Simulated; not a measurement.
Calculated with an electronic-structure code (gas phase, PBE0-D4/def2-TZVP geometries, no zero-point term in ΔE). CCSD(T)/CBS is the MP2 limit (def2-TZVPP, def2-QZVPP) plus CCSD(T) − MP2 in def2-TZVPP, frozen cores. DFT in def2-TZVPP. B3LYP here is the variant with VWN-RPA as its local correlation; programs differ in this. Each species was taken in one conformer, which may not be the lowest.

Consider the isomerisation: `CCSB(O)O` → `BSC(O)OC`.

```json
{"level": "PBE-D4", "ΔE (kJ/mol)": "392.3", "difference from CCSD(T)/CBS": "-24.4"}
{"level": "r2SCAN-D4", "ΔE (kJ/mol)": "407.1", "difference from CCSD(T)/CBS": "-9.6"}
{"level": "PBE0-D4", "ΔE (kJ/mol)": "406.2", "difference from CCSD(T)/CBS": "-10.5"}
{"level": "B3LYP-D4", "ΔE (kJ/mol)": "403.8", "difference from CCSD(T)/CBS": "-12.9"}
{"level": "ωB97X-V", "ΔE (kJ/mol)": "403.2", "difference from CCSD(T)/CBS": "-13.5"}
{"level": "ωB97M-V", "ΔE (kJ/mol)": "411.6", "difference from CCSD(T)/CBS": "-5.1"}
{"level": "B2PLYP", "ΔE (kJ/mol)": "412.1", "difference from CCSD(T)/CBS": "-4.6"}
{"level": "PBE", "ΔE (kJ/mol)": "392.3", "difference from CCSD(T)/CBS": "-24.4"}
{"level": "r2SCAN", "ΔE (kJ/mol)": "407.2", "difference from CCSD(T)/CBS": "-9.5"}
{"level": "PBE0", "ΔE (kJ/mol)": "406.3", "difference from CCSD(T)/CBS": "-10.4"}
{"level": "B3LYP", "ΔE (kJ/mol)": "403.7", "difference from CCSD(T)/CBS": "-13.0"}
{"level": "HF/def2-TZVPP", "ΔE (kJ/mol)": "418.4", "difference from CCSD(T)/CBS": "1.7"}
{"level": "MP2/def2-TZVPP", "ΔE (kJ/mol)": "427.4", "difference from CCSD(T)/CBS": "10.7"}
{"level": "SCS-MP2/def2-TZVPP", "ΔE (kJ/mol)": "418.3", "difference from CCSD(T)/CBS": "1.6"}
{"level": "CCSD/def2-TZVPP", "ΔE (kJ/mol)": "416.8", "difference from CCSD(T)/CBS": "0.1"}
{"level": "CCSD(T)/def2-TZVPP", "ΔE (kJ/mol)": "412.2", "difference from CCSD(T)/CBS": "-4.5"}
{"level": "HF/def2-QZVPP", "ΔE (kJ/mol)": "418.8", "difference from CCSD(T)/CBS": "2.1"}
{"level": "MP2/def2-QZVPP", "ΔE (kJ/mol)": "430.1", "difference from CCSD(T)/CBS": "13.4"}
{"level": "SCS-MP2/def2-QZVPP", "ΔE (kJ/mol)": "421.7", "difference from CCSD(T)/CBS": "5.0"}
{"level": "HF/CBS(def2)", "ΔE (kJ/mol)": "418.9", "difference from CCSD(T)/CBS": "2.2"}
{"level": "MP2/CBS(def2)", "ΔE (kJ/mol)": "431.9", "difference from CCSD(T)/CBS": "15.2"}
{"level": "CCSD/CBS(def2)", "ΔE (kJ/mol)": "421.3", "difference from CCSD(T)/CBS": "4.6"}
{"level": "CCSD(T)/CBS", "ΔE (kJ/mol)": "416.7", "difference from CCSD(T)/CBS": "0"}
```

Largest T1 diagnostic among the species: 0.014.

From PBE to PBE0 (25 % exact exchange), in def2-TZVPP and without D4, ΔE moves by +14.0 kJ/mol.

CCSD(T)/CBS has its own doubt, a few kJ/mol and more with outer-core shells, so smaller differences from it don't rank the levels.

Wall times of runs on species here (13 atoms): PBE0-D4/def2-TZVPP single point (2 runs), 4 to 7.5 s each; PBE-D4/def2-TZVPP single point (2 runs), 6 to 12 s each; B3LYP-D4/def2-TZVPP single point (2 runs), 7 to 12 s each; wB97M-V/def2-TZVPP single point (2 runs), 7.5 to 12 s each; wB97X-V/def2-TZVPP single point (2 runs), 10 to 13 s each; PBE0-D4/def2-TZVP relaxation (2 runs), 29 to 30 s each. They ran on one NVIDIA H100 GPU, with 2 threads of AMD EPYC 7R13. The hosts and some GPUs were shared, so the times are rough. The program was a development build.
